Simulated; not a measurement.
Species: C3H5F, charge 0, singlet. C3H5F (fluorocyclopropane, SMILES FC1CC1).
B3LYP-D3(BJ)/def2-TZVP minimum from the program:
```xyz
9

F      1.1003    -0.2403    -0.9364
C      0.4676    -0.0132     0.2664
C     -0.8767    -0.6176     0.4580
C     -0.7203     0.8802     0.2575
H      1.1805     0.0213     1.0799
H     -1.1390    -0.9958     1.4368
H     -1.2756    -1.1812    -0.3741
H     -1.0188     1.2767    -0.7031
H     -0.8736     1.5452     1.0966
```
Charge 0, spin multiplicity 1.

Total energies in hartree. Open shells are spin-unrestricted; no spin-orbit coupling. Correlated methods leave the cores frozen. No relativity. For partners of very few electrons the exact lower level stands in for a higher one.

```csv
species,HF/cc-pVTZ,CCSD(T)/cc-pVTZ,HF/cc-pVQZ,CCSD(T)/cc-pVQZ,CCSD(T)/cc-pVDZ,CCSDT(Q)/cc-pVDZ
1: C3H5F (SMILES FC1CC1),-215.98747,-216.79765,-216.00337,-216.86443,-216.57138,-216.57335
2: F (doublet),-99.40552,-99.62036,-99.41377,-99.65026,-99.52757,-99.52776
3: C (triplet),-37.69157,-37.78076,-37.69331,-37.78654,-37.76038,-37.76071
4: H (doublet),-0.49981,-0.49981,-0.49995,-0.49995,-0.49928,-0.49928
```

Question: Work out the atomisation energy (electronic, to ground-state atoms) in kcal/mol: take Hartree-Fock from cc-pVQZ, extrapolate the CCSD(T) correlation energy as X^-3 (X = 3, 4), and add CCSDT(Q) - CCSD(T) in cc-pVDZ. 1 hartree = 627.51 kcal/mol.

Answer: 
Species 1: correlation (64·(-0.86106) - 27·(-0.81018))/37 = -0.89819; step -0.00197; E1 = -216.00337 + (-0.89819) + (-0.00197) = -216.90353
Species 2: correlation (64·(-0.23649) - 27·(-0.21484))/37 = -0.25229; step -0.00019; E2 = -99.41377 + (-0.25229) + (-0.00019) = -99.66625
Species 3: correlation (64·(-0.09323) - 27·(-0.08919))/37 = -0.09618; step -0.00033; E3 = -37.69331 + (-0.09618) + (-0.00033) = -37.78982
Species 4: correlation (64·(0.00000) - 27·(0.00000))/37 = 0.00000; step +0.00000; E4 = -0.49995 + (0.00000) + (+0.00000) = -0.49995
-1·E1 +1·E2 +3·E3 +5·E4 = 1.36807 hartree = 858.5 kcal/mol.
